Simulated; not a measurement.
Reactions of CH$_{5}$NO$_{2}$Si (`N[SiH2]OC=O`).

Computed with an electronic-structure code on PBE0-D4/def2-TZVP structures; ΔE is electronic, products minus reactants. CCSD(T)/CBS adds triple-zeta CCSD(T) − MP2 to the extrapolated MP2 energy (def2 sets, frozen cores). This one scheme is used for every species, atoms too. Open shells (•) are unrestricted, without spin–orbit coupling. Spin–orbit coupling would lower the free atoms: a little for C, O, Si. One conformer a species, not always the lowest.

(1) Order these by ΔE at CCSD(T)/CBS, lowest first. (Estimate.)
A. `N[SiH2]OC=O` + `O[SiH2][Si](F)(Cl)Cl` → `O=CO[SiH2][SiH2]O` + `N[Si](F)(Cl)Cl`
B. `N[SiH2]OC=O` + H–F → `O=CO[SiH2]F` + NH₃
C. `N[SiH2]OC=O` + `N=C(F)S` → `N=C(F)S[SiH2]N` + `O=CO`
D. `N[SiH2]OC=O` → C• + 5 H• + N• + 2 O• + Si•
E. `N[SiH2]OC=O` + `CCO` → `CCO[SiH2]N` + `O=CO`
F. `N[SiH2]OC=O` + CH₃OH → `O=CO[SiH2]CO` + NH₃
G. `N[SiH2]OC=O` + SiH₄ → `O=CO[SiH2][SiH3]` + NH₃

Largest T1 diagnostic: 0.016, for `O=CO`.

## Answers

(1) B (-18.5 kcal/mol), A (-5.0 kcal/mol), E (-2.6 kcal/mol), C (+7.7 kcal/mol), G (+15.9 kcal/mol), F (+18.0 kcal/mol), D (+930.5 kcal/mol).

Wall times of runs on species here: PBE0-D4/def2-TZVP vibrational analysis (12 runs), 1.2 s to 6.3 min each. They ran on 2 to 4 threads of various AMD EPYC and Arm Neoverse processors (where recorded). Some shared hosts; development build.
